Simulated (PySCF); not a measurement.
## Correlation energy of Cf⁺ (californium, charge +1)

[Rn] 5f10 7s1, one real determinant. Calculation: PySCF 2.14, in cc-pVDZ-X2C; scalar relativity by spin-free X2C-1e. Frozen: [Xe] 4f14 5d10; 19 electrons correlated.

```json
{"level": "CCSD", "correlation energy (mhartree)": "-617.98"}
{"level": "(T)", "correlation energy (mhartree)": "-20.61"}
{"level": "CCSD(T)", "correlation energy (mhartree)": "-638.59"}
```

Diagnostics: T1 = 0.011, D1 = 0.0480, largest double amplitude 0.080.

Task: Is a single reference adequate?

Result: Mostly. T1 lies below 0.03, but a double amplitude of this size points to a near-degeneracy that CCSD handles and MP2 describes poorly.

The reference is one real determinant that mixes LS terms of this configuration.
